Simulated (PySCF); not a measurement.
Predicted microwave data (CAM-B3LYP/def2-SVPD in PySCF (dipole) on a GFN2-xTB geometry, gas phase) for one isomer of C5H7FSi2:

| Item | Value |
| --- | --- |
| Rotational constants | A = 4226, B = 432.6, C = 396.9 MHz |
| Dipole components | \|μa\| = 0.36 D, \|μb\| = 1.70 D, \|μc\| = 0.00 D |
| Inertial defect | -14.68 u·Å² |
| κ | -0.98 |

Task: Which candidate fits, each taken in the one conformer that was computed?
A. `CC#C[SiH2]C#C[SiH2]F`
B. `[CH:1]#[C:2][SiH2:3][SiH2:4][C:5]#[C:6][CH2:7][F:8]` with C2–Si3–Si4–C5 180°
C. `FCC#C[SiH2]C#C[SiH3]`
D. `[CH:1]#[C:2][C@@H:3]1[SiH2:4][SiH2:5][CH:6]=[C:7]1[F:8]` with C2–C3–Si4–Si5 -104°, C3–Si4–Si5–C6 -11°, Si4–Si5–C6–C7 7°, C2–C3–C7–C6 105°

Result: B. It is C#C[SiH2][SiH2]C#CCF, a near-prolate asymmetric top, point group Cs. The candidates at the same level (rigid rotor, commonest isotopes):

| SMILES | A (MHz) | B (MHz) | C (MHz) | μa (D) | μb (D) | μc (D) | Δ (u·Å²) | point group | rotor |
| --- | --- | --- | --- | --- | --- | --- | --- | --- | --- |
| CC#C[SiH2]C#C[SiH2]F | 3319 | 401.9 | 362.4 | 2.89 | 1.80 | 0.00 | -15.31 | near Cs | near-prolate asymmetric top |
| FCC#C[SiH2]C#C[SiH3] | 2890 | 385.5 | 343.7 | 1.62 | 1.12 | 0.00 | -15.16 | Cs | near-prolate asymmetric top |
| C#C[C@@H]1[SiH2][SiH2]C=C1F | 1806 | 1279 | 920.7 | 1.43 | 0.94 | 0.07 | -125.99 | C1 | asymmetric top |
| C#C[SiH2][SiH2]C#CCF | 4226 | 432.6 | 396.9 | 0.36 | 1.70 | 0.00 | -14.68 | Cs | near-prolate asymmetric top |

`CC#C[SiH2]C#C[SiH2]F` has A 21 % too low; `FCC#C[SiH2]C#C[SiH3]` has A 32 % too low; `C#C[C@@H]1[SiH2][SiH2]C=C1F` has B 196 % too high. In the right answer the mirror of this Cs structure is the ab plane, so μc vanishes by symmetry. No structure here is proved a minimum.

Time and hardware: 4 timed runs behind this (TDDFT CAM-B3LYP/def2-SVPD; inputs of 15 atoms) took 50 s to 1.9 min of wall time each, on one thread of Arm Neoverse N1 or Arm Neoverse V2. The hosts were shared with other jobs, which can slow a run.
